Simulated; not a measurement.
Reactions of CH$_{6}$Al$_{2}$O (`[CH3][Al]([OH])[AlH2]`).

Isolated molecules relaxed with PBE0-D4/def2-TZVP; ΔE leaves out vibrations. CCSD(T)/CBS is the MP2 limit (def2-TZVPP, def2-QZVPP) plus CCSD(T) − MP2 in def2-TZVPP, frozen cores. This one scheme is used for every species, atoms too. Double bonds are as drawn, so ΔE can hold a change between cis and trans. DFT in def2-TZVPP. B3LYP here is the variant with VWN-RPA as its local correlation; programs differ in this. No spin–orbit coupling; open shells (•) take unrestricted orbitals. Spin–orbit coupling would lower the free atoms: a little for Al, C, O. Bonds to Se are less sure, by a few kJ/mol each and by 10 to 20 or more in all where they break to atoms, as the def2 sets lack core-valence functions. Scalar relativity is left out up to krypton. One conformer a species, not always the lowest. Close contacts that the SMILES don't draw, and that count in the energies: Al···F 1.99 Å in `[F][Al]([F])[S][AlH2]`; Al···F 2.00 Å in `FC[S][AlH2]`; Cl···Al 2.50 Å in `[CH3][Al]([AlH2])[CH2]Cl`.

| reaction | B3LYP-D4 (kJ/mol) | MP2/CBS(def2) (kJ/mol) | CCSD/CBS(def2) (kJ/mol) | CCSD(T)/CBS(def2) (kJ/mol) |
| --- | --- | --- | --- | --- |
| `[CH3][Al]([OH])[AlH2]` + `[F][Al]([F])[SH]` → `[F][Al]([F])[S][AlH2]` + `[CH3][AlH][OH]` | -143 | -165 | -149 | -151 |
| `[CH3][Al]([OH])[AlH2]` + H₂ → `[OH][AlH][AlH2]` + CH₄ | -28 | -20 | -29 | -25 |
| `[CH3][Al]([OH])[AlH2]` + `[SiH3]SS` → `[AlH2][S][SiH3]` + `[CH3][Al]([OH])[SH]` | -283 | -309 | -294 | -293 |
| `[CH3][Al]([OH])[AlH2]` → `[CH2]` (triplet) + `[OH][AlH][AlH2]` | 471 | 493 | 466 | 479 |
| `[CH3][Al]([OH])[AlH2]` + `C/C=C/N` → `CC/C=C/N` + `[OH][AlH][AlH2]` | 44 | 44 | 42 | 43 |
| `[CH3][Al]([OH])[AlH2]` + H₂Se → `[CH3][Al]([OH])[SeH]` + `[AlH3]` | -124 | -140 | -127 | -126 |
| `[CH3][Al]([OH])[AlH2]` + `FCS` → `FC[S][AlH2]` + `[CH3][AlH][OH]` | -119 | -140 | -124 | -126 |
| `[CH3][Al]([OH])[AlH2]` + `CCl` → `[CH3][Al]([AlH2])[CH2]Cl` + H₂O | 135 | 129 | 132 | 128 |
| `[CH3][Al]([OH])[AlH2]` → 2 Al• + C• + 6 H• + O• | 3213 | 3268 | 3203 | 3240 |
| `[CH3][Al]([OH])[AlH2]` + H–F → `[CH3][Al]([OH])[F]` + `[AlH3]` | -199 | -202 | -195 | -192 |

Largest T1 diagnostic: 0.018, for Al•.

Wall times of runs on species here (2 to 14 atoms): PBE0-D4/def2-TZVPP single point (23 runs), 0.05 to 7 s each on 2 to 4 threads; B3LYP-D4/def2-TZVPP single point (23 runs), 0.1 to 11 s each on 2 to 4 threads; CCSD(T)/def2-QZVPP single point (8 runs), 0.15 to 28 s each on 2 threads; MP2/def2-QZVPP single point (15 runs), 5.5 to 47 s each on 2 to 4 threads; CCSD(T)/def2-TZVPP single point (23 runs), 0.1 s to 5.1 min each on 2 to 4 threads; PBE0-D4/def2-TZVP vibrational analysis (21 runs), 0.15 s to 2.7 min each on 2 to 4 threads. They ran on various AMD EPYC, Arm Neoverse and Intel Xeon processors (where recorded). Some hosts were shared, and the program was a development build.
